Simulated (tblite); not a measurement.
C7H5FO.
Atom-mapped SMILES: `[O:1]=[c:2]1[cH:3][cH:4][cH:5][cH:6][c:7]([F:8])[cH:9]1` (hydrogens: H10 on C3; H11 on C4; H12 on C5; H13 on C6; H14 on C9)

Computed geometry: GFN2-xTB, gas phase.

Question: List the bond lengths and angles at this level.

Answer: 
```tsv
bond	length (Å)	order
O1=C2	1.222	double
C2–C3	1.464	aromatic
C3–C4	1.350	aromatic
C4–C5	1.423	aromatic
C5–C6	1.353	aromatic
C6–C7	1.421	aromatic
C7–F8	1.354	single
C7–C9	1.349	aromatic
C2–C9	1.459	aromatic
C3–H10	1.084	single
C4–H11	1.084	single
C5–H12	1.082	single
C6–H13	1.082	single
C9–H14	1.084	single
```

Orders are formal, as drawn. A selection of angles:
```tsv
angle	degrees
O1–C2–C3	119.4
O1–C2–C9	119.5
C3–C2–C9	121.1
C2–C3–C4	131.9
C3–C4–C5	129.8
C4–C5–C6	128.1
C5–C6–C7	127.1
C6–C7–F8	112.4
C6–C7–C9	131.8
F8–C7–C9	115.8
C2–C9–C7	130.3
```

The 9 heavy atoms lie in one plane (0.001 Å rms). The C–C distances run from 1.349 Å (C7–C9, drawn aromatic) to 1.464 Å (C2–C3, drawn aromatic), a spread of 0.115 Å. The 7-membered ring C2–C3–C4–C5–C6–C7–C9 has internal angles of 121.1° to 131.9°; it is planar, 0.00 Å rms from its mean plane, widest ring torsion 0°.

Point group: Cs (tolerance 0.08 Å). Its GFN2-xTB frequencies are all real (lowest 44 cm⁻¹).

Wall-clock times with 14 atoms in the input: GFN2-xTB geometry optimisation, 0.1 s; GFN2-xTB harmonic vibrations run, 0.4 s. They ran on one thread of Arm Neoverse V1. Each time covers all that its run computed. The hosts were shared with other jobs, which can slow a run.
